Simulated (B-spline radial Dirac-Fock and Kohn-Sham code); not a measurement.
X-ray emission lines of Fr⁶¹⁺

System: Fr⁶¹⁺, configuration [Ar] 3d8.

These are calculated numbers from a radial atomic solver; the model is Dirac-Fock ΔSCF + Breit + QED. A line energy is the difference of two single-hole energies; the list is a selection of electric-dipole transitions between resolved j subshells. No correlation.

| line | energy (eV) | wavelength (Å) |
| --- | --- | --- |
| Kβ1 | 97919.7 | 0.12662 |
| Kβ3 | 97208.3 | 0.12754 |
| Kα1 | 86212.5 | 0.14381 |
| Kα2 | 83313.1 | 0.14882 |
| Lβ3 | 15319.3 | 0.80933 |
| Lβ4 | 14607.9 | 0.84875 |
| Lη | 13588.2 | 0.91244 |
| Lℓ | 10688.8 | 1.1599 |
